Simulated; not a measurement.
Au+, configuration [Kr] 4d10 4f14 5p6 5d10 6p2 (not the ground configuration).

Calculated with a radial shooting solver on a logarithmic mesh with Libxc functionals: scalar-relativistic Kohn-Sham, revPBE, spin-unpolarised, spherical densities, finite nucleus; Fermi nuclear charge, rms radius 5.4371 fm.

Energy parts (eV):
| part | energy |
|---|---|
| total | -516992.78 |
| kinetic | 578086.66 |
| electron-nucleus | -1284203.20 |
| Hartree | 198958.26 |
| exchange-correlation | -9834.50 |

Orbitals (lengths in bohr, moments of r in powers of bohr; r(max) is where P^2 peaks; r(90%) holds 90 % of the orbital's charge):
orbital  occ.  eigenvalue (eV)   <1/r>   r(max)  r(90%)
1s          2        -80772.76   95.71  0.01042  0.0308
2s          2        -14275.30   22.45  0.06018   0.111
2p          6        -12348.41   19.97  0.04981   0.105
3s          2        -3390.399   8.322   0.1696   0.270
3p          6        -2831.175   7.593   0.1690   0.277
3d         10        -2232.868   7.145   0.1376   0.260
4s          2        -757.4120   3.566   0.3827   0.583
4p          6        -573.9308   3.222   0.4028   0.628
4d         10        -353.2724   2.889   0.4103   0.682
4f         14        -108.1204   2.472   0.3753   0.793
5s          0        -132.1130   1.480   0.8435    1.31
5p          6         -82.2846   1.267   0.9431    1.51
5d         10         -25.7220  0.9281    1.160    2.14
6p          2          -9.7080  0.3962    2.683    4.69
6d          0          -3.2038  0.2088    4.997    8.76

The highest occupied level is 6p at -9.708 eV. The configuration is held as typed, so some empty levels lie below it. The electron density at the nucleus is 2.3e+06 e/bohr^3 (large components only). The density falls to 0.001 e/bohr^3 at r = 4.56 bohr.

The calculation behind this took 0.15 s of wall time on one thread of Arm Neoverse V2. The host was shared, so the time is rough.
